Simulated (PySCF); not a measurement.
Different ions with CN ligands: octahedral complexes compared

All values are computed with PySCF: state-averaged CASSCF of the d shell with SC-NEVPT2, spin-free X2C, triple-zeta basis on the metal and double-zeta on the ligands, mean-field spin-orbit coupling; DFT geometries.

```
    complex  point group    M–L / Å  L–M–L / ° (cis)  solvent
[Mo(CN)6]3-           Oh       2.17               90    water
 [V(CN)6]3-           Oh       2.13               90    water
[Cr(CN)6]4-          D2h  2.05–2.08            87–93    water
[Cr(CN)6]3-           Oh       2.07               90    water
[Ti(CN)6]3-           Oh       2.21               90    water
 [V(CN)6]4-           Oh       2.18               90    water
```

For [Mo(CN)6]3- the d shell alone is too small an active space: its values show what this model gives and aren't sound predictions.

Rank by the spin-orbit constant ζ, lowest first.
A. [Cr(CN)6]4-
B. [V(CN)6]4-
C. [V(CN)6]3-
D. [Ti(CN)6]3-
E. [Cr(CN)6]3-
F. [Mo(CN)6]3-

D (130 cm⁻¹), B (155 cm⁻¹), C (181 cm⁻¹), A (213 cm⁻¹), E (243 cm⁻¹), F (630 cm⁻¹).

What are the ground states and moments?


```json
{"complex": "[Mo(CN)6]3-", "shell": "d3", "ground state (NEVPT2)": "4A2g", "total orbital splitting (CASSCF fit) / cm⁻¹": "41031", "μeff(300 K) / μB": "3.83"}
{"complex": "[V(CN)6]3-", "shell": "d2", "ground state (NEVPT2)": "3T1g", "total orbital splitting (CASSCF fit) / cm⁻¹": "22903", "μeff(300 K) / μB": "2.75"}
{"complex": "[Cr(CN)6]4-", "shell": "d4", "ground state (NEVPT2)": "3B3g (from 3T1g)", "total orbital splitting (CASSCF fit) / cm⁻¹": "23834", "μeff(300 K) / μB": "3.37"}
{"complex": "[Cr(CN)6]3-", "shell": "d3", "ground state (NEVPT2)": "4A2g", "total orbital splitting (CASSCF fit) / cm⁻¹": "23817", "μeff(300 K) / μB": "3.86"}
{"complex": "[Ti(CN)6]3-", "shell": "d1", "ground state (NEVPT2)": "2T2g", "total orbital splitting (CASSCF fit) / cm⁻¹": "21782", "μeff(300 K) / μB": "1.95"}
{"complex": "[V(CN)6]4-", "shell": "d3", "ground state (NEVPT2)": "4A2g", "total orbital splitting (CASSCF fit) / cm⁻¹": "21140", "μeff(300 K) / μB": "3.87"}
```

In [Cr(CN)6]4- the symmetry is lower than cubic, so the total splitting isn't 10Dq alone: it holds the effect of the lower symmetry too.

In [V(CN)6]3-, [Cr(CN)6]4-, [Cr(CN)6]3- the metal orbitals mix much with the ligands', for which an active space of the metal shell alone is small.

Run times: 6 timed runs behind this (inputs of 13 atoms) took 28 to 49 s of wall time each (median 36 s), on one thread of various Arm Neoverse and Intel Xeon processors. The hosts were shared, so the times are rough.
